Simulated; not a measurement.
Abridged output of a molecular run:

```
Functional definition: HF
1428 factors; integrals over basis functions are off by at most 1.1e-3 eV
mean field evaluation 1: about -92060.8178 eV, gradient 2.9e1 eV
mean field evaluation 2: about -92060.9010 eV, gradient 2.9e1 eV
mean field evaluation 4: about -92063.6536 eV, gradient 2.6e0 eV
mean field evaluation 8: about -92063.6906 eV, gradient 1.5e-1 eV
mean field -92063.69069748 eV, -3383.2782301217 hartree, gradient 2.9e-6 eV, S^2 0.000000; 0 other end points of the search recorded, 0 dependent functions left out
24 core orbitals not correlated: weight in the atoms' cores, before any rotation towards them, 1.000 or more for the frozen orbitals, at most 0.000 for the correlated occupied ones
reference -92063.69069748 eV, -3383.2782301217 hartree; 26, 26 occupied and 88, 88 virtual orbitals, 1428 factors
second order -20.28538406 eV of doubles, -0.00000000 eV of singles
cycle   1  -21.24588717 eV  change   -9.6e-1 eV  update   9.9e-2
cycle   2  -21.81662731 eV  change   -5.7e-1 eV  update   3.0e-2
cycle   3  -21.88472078 eV  change   -6.8e-2 eV  update   1.3e-2
cycle   4  -21.88113990 eV  change    3.6e-3 eV  update   3.2e-3
cycle   5  -21.88105782 eV  change    8.2e-5 eV  update   1.2e-3
cycle   6  -21.88042736 eV  change    6.3e-4 eV  update   3.8e-4
cycle   7  -21.88041233 eV  change    1.5e-5 eV  update   1.3e-4
cycle   8  -21.88049012 eV  change   -7.8e-5 eV  update   4.7e-5
cycle   9  -21.88048841 eV  change    1.7e-6 eV  update   1.5e-5
perturbative correction -0.55467289 eV, -0.0203838529 hartree
Total energy: -92086.12585879 eV, -3384.1027070926 hartree
```

Its atoms:

```xyz
11

C     0.080    2.133   -0.543
In    0.028    0.074   -1.107
Cl   -1.926   -0.940   -1.943
Cl    1.951   -1.067   -1.848
As   -0.078   -1.546    1.273
H     0.995    2.585   -0.923
H     0.060    2.218    0.543
H    -0.787    2.641   -0.962
H    -0.153   -1.050    2.698
H    -1.221   -2.524    1.347
H     1.051   -2.523    1.465
```

Which basis set was used?
A. def2-TZVPPD
B. def2-QZVPP
C. def2-SVP
D. def2-TZVPP

C. It gives 138 functions.

Write the keys of the input that set method, charge and spin (a neutral closed shell needs none for the last two).


```yaml
correlation: {method: ccsd_t}
```

Wall times of runs on this molecule (11 atoms): CCSD(T)/def2-SVP single point, 14 s; CCSD(T)/def2-TZVPP single point, 25 s. They ran on one NVIDIA H100 GPU, with 2 threads (processor not recorded). Some GPUs were shared with other jobs. The program was a development build.
